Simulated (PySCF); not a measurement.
# From PBE0 to CCSD(T): MF along the halogens

PBE0 and CCSD(T) in PySCF with def2-SVP on every atom (core potentials on I, At), for the lowest determinant that a PBE0 search found; no spin–orbit coupling.

```tsv
molecule	state (unpaired electrons)	PBE0 Re (Å)	PBE0 ωe (cm⁻¹)	PBE0 De (eV)	CCSD(T) Re (Å)	CCSD(T) ωe (cm⁻¹)	CCSD(T) De (eV)
F2	singlet (closed shell)	1.377	1080	1.57	1.435	834	1.27
BrF	singlet (closed shell)	1.772	688	2.49	1.801	629	2.09
IF	singlet (closed shell)	1.941	632	2.59	?	?	?
AtF	singlet (closed shell)	2.037	590	2.53	2.058	557	2.18
```

**Question.** Estimate the CCSD(T) values of IF by adding the mean shift from PBE0 to CCSD(T) of the other rows, and compare with the calculation.

**Answer.** The mean shifts are +3.6 pm, -113 cm⁻¹ and -0.35 eV, which give 1.977 Å, 519 cm⁻¹ and 2.24 eV. CCSD(T)/def2-SVP gives Re = 1.961 Å, ωe = 598 cm⁻¹, De = 2.25 eV.

**Question.** What are the mean differences of PBE0 from CCSD(T) over the whole series?

**Answer.** Re -3.2 pm, ωe +93 cm⁻¹, De +0.35 eV.

In a basis of this size CCSD(T) is itself not converged; it tends to give bonds that are too long and too weak.

Correlated steps freeze the inner cores (2 to 10 orbitals); shallow outer-core shells are correlated. Correlated levels converge slowly with the basis: in double zeta they bind strong bonds too weakly, by up to about 1 eV, and carry superposition errors of some tenths. These are scalar-relativistic numbers at best; spin–orbit coupling would shift them, the dissociation energy most. Where the molecule has an RHF reference, its open-shell atoms are computed with UHF.
